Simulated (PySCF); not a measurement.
## Ionisation energy of Po by level of theory

Po [Xe] 4f14 5d10 6s2 6p4 (3P) → Po⁺ [Xe] 4f14 5d10 6s2 6p3 (4S), as a difference of total energies. Calculation: PySCF 2.14, in def2-TZVP with the def2 core potential (60 electrons); scalar relativity through the core potential. Correlated levels: valence: 5s2 5p6 5d10 frozen. The calculations carry no spin-orbit coupling.

| method | ionisation energy (eV) | difference from reference (eV) |
| --- | --- | --- |
| UHF | 7.259 | -1.159 |
| M06-L | 8.301 | -0.117 |
| PBE0 | 8.284 | -0.134 |
| MP2 (valence) | 7.865 | -0.553 |
| SCS-MP2 (valence) | 7.922 | -0.496 |
| CCSD (valence) | 7.984 | -0.434 |
| CCSD(T) (valence) | 8.010 | -0.408 |

Reference: 8.418 eV (measured; NIST Atomic Spectra Database, ionization energies).

Spin-orbit coupling is strong in these open shells (close to jj coupling). The scalar numbers leave it out and a first-order estimate fails, so it can dominate the gap to the real levels.

Errors of the correlated levels include the incompleteness of this basis and the frozen core.
